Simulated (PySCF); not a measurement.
A GIAO shielding run with PySCF 2.14.0 with density-fitted response routines (density fitting, non-relativistic, gas phase) on `c1coc([C@@H]2CO[SiH2]S2)c1`, C$_{6}$H$_{8}$O$_{2}$SSi:

```
$ OMP_NUM_THREADS=1 python probes_run.py task.json out

{"job": {"kind": "nmr", "xc": "PBE0", "basis": "pcSseg-1"}, "charge": 0, "multiplicity": 1}
C      2.775571     0.533006     0.170073
C      1.794406     1.403416     0.526333
O      0.587288     0.917430     0.194993
C      0.784127    -0.284210    -0.385359
C     -0.395693    -1.066851    -0.824529
C     -1.359460    -0.252613    -1.692367
O     -2.133216     0.615025    -0.919598
Si    -2.445803     0.218452     0.625113
S     -1.341385    -1.624773     0.654853
C      2.117788    -0.572417    -0.422208
H      3.829732     0.653102     0.311515
H      1.821289     2.365142     0.998740
H     -0.063399    -1.964197    -1.345995
H     -0.797468     0.347382    -2.415704
H     -2.023396    -0.935534    -2.234943
H     -1.881275     1.225838     1.501478
H     -3.846609    -0.113872     0.801089
H      2.568743    -1.458009    -0.819900
```

Hardware: 1 thread of an Arm Neoverse N1, shared host. The job also computes population analyses, field gradients, ring-centre shieldings.

Question: How large is the calculation?

Answer: 90 electrons, 224 basis functions and 1206 auxiliary functions.

Question: How long does it take, and how much memory does it need?

Answer: 94 s of wall time, with 14 SCF cycles and 5 response iterations; peak memory 1.1 GiB. Times on a shared host scatter by some tens of per cent.
